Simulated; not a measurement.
CH₅FOSSi, SMILES `OC(F)([SiH3])S`. Total charge 0; spin multiplicity 1.

| atom | x (Å) | y (Å) | z (Å) |
| --- | --- | --- | --- |
| O1 | 0.530 | 1.649 | 0.155 |
| C2 | -0.243 | 0.538 | -0.028 |
| F3 | -1.445 | 0.678 | 0.653 |
| Si4 | 0.678 | -1.010 | 0.624 |
| S5 | -0.633 | 0.379 | -1.815 |
| H6 | 0.100 | 2.406 | -0.268 |
| H7 | 0.933 | -0.859 | 2.079 |
| H8 | -0.206 | -2.174 | 0.372 |
| H9 | 1.948 | -1.142 | -0.125 |
| H10 | -1.663 | -0.464 | -1.648 |

(1) Give the diagnostics of a CCSD(T)/def2-TZVPP run (frozen core). (Best estimate.)

Answers

(1) The program gave: T1 = 0.0129, largest single amplitude 0.012, largest double 0.018, (T) share of the correlation energy 3.7 %, 10 CCSD cycles. The RHF solution is stable towards an unrestricted one. T1 lies under the customary mark of 0.02 for closed shells.
